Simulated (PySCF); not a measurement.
# Core levels of SMILES [SiH3][Bi]([SiH3])[SiH3], BiH9Si3

Geometry:
| atom | x (Å) | y (Å) | z (Å) |
| --- | --- | --- | --- |
| Bi1 | 0.045 | -0.012 | 1.668 |
| Si2 | 2.144 | -0.016 | 0.022 |
| H3 | 1.717 | -0.004 | -1.411 |
| H4 | 2.972 | -1.236 | 0.272 |
| H5 | 2.983 | 1.193 | 0.289 |
| Si6 | -1.046 | 1.862 | 0.115 |
| H7 | -0.933 | 1.510 | -1.334 |
| H8 | -0.353 | 3.165 | 0.353 |
| H9 | -2.492 | 2.019 | 0.463 |
| Si10 | -1.085 | -1.860 | 0.112 |
| H11 | -0.853 | -1.574 | -1.338 |
| H12 | -2.557 | -1.896 | 0.371 |
| H13 | -0.511 | -3.202 | 0.440 |

Method: core levels at PBE0/pcSseg-1 (x2c-TZVPall-2c with s functions decontracted on Bi, pcSseg-1 with s functions decontracted on Si), isolated molecule, Gaussian nuclear model, PBE0-D3(BJ)/def2-SVP geometry; PySCF integrals, density fitting.

Spinor energies are not binding energies: they lack relaxation and carry the functional's self-interaction error, while the splittings of deep shells compare well with spectra.

Q: List the spinor energies −ε of Bi1 between 25 eV and 9 keV with their spin–orbit splittings (two-component X2C with spin–orbit coupling (screened-nuclear two-electron part)).

A: 
```json
{"shell": "3s", "−ε (eV)": "3949.7", "splitting (eV)": ""}
{"shell": "3p1/2", "−ε (eV)": "3659.0", "splitting (eV)": "519.94"}
{"shell": "3p3/2", "−ε (eV)": "3139.1", "splitting (eV)": ""}
{"shell": "3d3/2", "−ε (eV)": "2664.4", "splitting (eV)": "110.09"}
{"shell": "3d5/2", "−ε (eV)": "2554.3", "splitting (eV)": ""}
{"shell": "4s", "−ε (eV)": "915.9", "splitting (eV)": ""}
{"shell": "4p1/2", "−ε (eV)": "789.2", "splitting (eV)": "128.64"}
{"shell": "4p3/2", "−ε (eV)": "660.5", "splitting (eV)": ""}
{"shell": "4d3/2", "−ε (eV)": "454.4", "splitting (eV)": "24.31"}
{"shell": "4d5/2", "−ε (eV)": "430.1", "splitting (eV)": ""}
{"shell": "4f5/2", "−ε (eV)": "160.56", "splitting (eV)": "5.39"}
{"shell": "4f7/2", "−ε (eV)": "155.18", "splitting (eV)": ""}
{"shell": "5s", "−ε (eV)": "162.79", "splitting (eV)": ""}
{"shell": "5p1/2", "−ε (eV)": "118.25", "splitting (eV)": "24.69"}
{"shell": "5p3/2", "−ε (eV)": "93.56", "splitting (eV)": ""}
{"shell": "5d3/2", "−ε (eV)": "30.85", "splitting (eV)": "3.11"}
{"shell": "5d5/2", "−ε (eV)": "27.74", "splitting (eV)": ""}
```

The PySCF run behind this (13 atoms in its input) took 12 min of wall time on one thread of Arm Neoverse N1, with a peak memory of 1.9 GiB. The host was shared with other jobs, which can slow a run.
